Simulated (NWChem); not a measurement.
Al2F6; SMILES of its parts [F][Al]([F])[F].[F][Al]([F])[F]

```xyz
8

Al     0.0000     1.3787     0.0000
Al     0.0000    -1.3787     0.0000
F      0.0000     0.0000     1.1807
F      1.4429     2.1596     0.0000
F     -1.4429     2.1596     0.0000
F      0.0000     0.0000    -1.1807
F      1.4429    -2.1596     0.0000
F     -1.4429    -2.1596     0.0000
```
Atoms are numbered in this order, from 1.

Results from NWChem. Pople sets run with spherical d functions. Geometry: optimised at B3LYP/6-31G* (spherical d). B3LYP is NWChem's, with the RPA form of VWN correlation. Vzz is the largest principal value of the second derivative of the potential at the nucleus (NWChem prints the opposite sign); η is the asymmetry. Non-relativistic.

| level | Vzz Al2 (a.u.) | η Al2 |
|---|---|---|
| PBE/def2-TZVP | -0.600 | 0.95 |
| PBE/cc-pVTZ | 0.593 | 0.98 |
| B3LYP/6-31G* | [?] | [?] |
| B3LYP/def2-TZVP | -0.622 | 0.93 |

Task: Fill in the missing entries.

Result: 
- B3LYP/6-31G*, Vzz Al2 (a.u.): -0.499
- B3LYP/6-31G*, η Al2: 0.89
